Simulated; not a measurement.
Valence configurations of the fermium ion Fm3+ (all share [Rn]). All-electron calculation, scalar-relativistic Kohn-Sham, BLYP, spin-polarised, spherical densities, finite nucleus; open shells are filled with parallel spins first (spin-orbit coupling, left out, can overturn this in heavy ions); Fermi nuclear charge, rms radius 5.89 fm (estimated from 0.836 A^(1/3) + 0.57 fm). Program: a radial shooting solver on a logarithmic mesh with Libxc functionals. Energies are relative to 5f11; eigenvalues in eV for spin up.

valence          E (eV)  moment (Bohr magnetons)    e(5f)    e(6d)    e(7p)    e(7s)
5f11              0.000                        3  -35.468        -        -        -
5f10 6d1         11.103                        5  -40.624  -25.728        -        -
5f8 6d3          40.943                        9  -51.228  -29.235        -        -
5f10.5 7p0.5      8.707                        4  -39.774        -  -18.916        -
5f8 6d2 7s1      42.238                        9  -53.407  -30.641        -  -29.175
5f9 6d2          24.703                        7  -45.883  -27.526        -        -
5f8.5 6d2 7s0.5  32.891                        8  -49.608  -29.080        -  -28.193
5f8 6d1 7s1 7p1  52.988                        9  -57.152  -33.179  -21.938  -31.077
5f8.5 6d2 7p0.5  37.134                        8  -50.392  -29.672  -20.165        -
5f10 7s1         10.821                        5  -42.597        -        -  -27.167

NIST lists [Rn] 5f11 as the ground configuration; this level of theory agrees among the configurations tried. The energies are those of spherical high-spin densities, not of single terms.

Run times: 10 timed runs behind this needed 0.26 to 0.29 s of wall time each (median 0.28 s), on one thread (processor not recorded).
